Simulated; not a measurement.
Reaction (ligand exchange at the Si–C bond): `FC1=C([SiH3])N1` + `[OH][Mg][Cl]` → `[SiH3][O][Mg][Cl]` + `FC1=CN1`

Isolated molecules relaxed with PBE0-D4/def2-TZVP; ΔE leaves out vibrations. CCSD(T)/CBS is the MP2 limit (def2-TZVPP, def2-QZVPP) plus CCSD(T) − MP2 in def2-TZVPP, frozen cores. DFT in def2-TZVPP. B3LYP here is the variant with VWN-RPA as its local correlation; programs differ in this. For Mg outer-core shells are correlated without core-valence functions, which leaves a few kJ/mol of doubt a bond. Each species was taken in one conformer, which may not be the lowest.

CCSD(T)/CBS gives -18.8 kcal/mol.

Another level gave -16.4 kcal/mol. Which?
A. PBE0-D4/def2-TZVPP
B. HF/def2-TZVPP
C. B3LYP/def2-TZVPP
D. CAM-B3LYP-D4/def2-TZVPP

A. PBE0-D4 -16.4, HF/def2-TZVPP -22.7, CAM-B3LYP-D4 -18.8, B3LYP -17.9 kcal/mol.

Largest T1 diagnostic among the species: 0.014.

From r2SCAN to r2SCAN0 (25 % exact exchange), in def2-TZVPP and without D4, ΔE moves by −1.4 kcal/mol. Leaving LDA and LC-ωPBE aside and taking each functional with its dispersion term where it has one, the values, not all of them listed here, spread over 5.3 kcal/mol, from BHLYP-D4 to revPBE-D4. In def2-TZVPP, CCSD(T) changes the Hartree–Fock value by +4.0 kcal/mol (the triples alone add +1.0 kcal/mol) and MP2 changes it by +4.7 kcal/mol.

CCSD(T)/CBS has its own doubt, a few kJ/mol and more with outer-core shells, so smaller differences from it don't rank the levels.

Wall times of runs on species here (4 to 9 atoms): LC-wPBE/def2-TZVPP single point (3 runs), 0.75 to 3.5 s each on 2 to 4 threads; BHLYP-D4/def2-TZVPP single point (4 runs), 0.7 to 5.5 s each on 2 to 4 threads; CCSD(T)/def2-QZVPP single point, 20 s on 4 threads; PBE0-D4/def2-TZVP vibrational analysis (4 runs), 8.5 s to 3 min each on 2 to 4 threads. They ran on Arm Neoverse V1 or Arm Neoverse V2 (where recorded). Some hosts were shared with other jobs. The program was a development build.
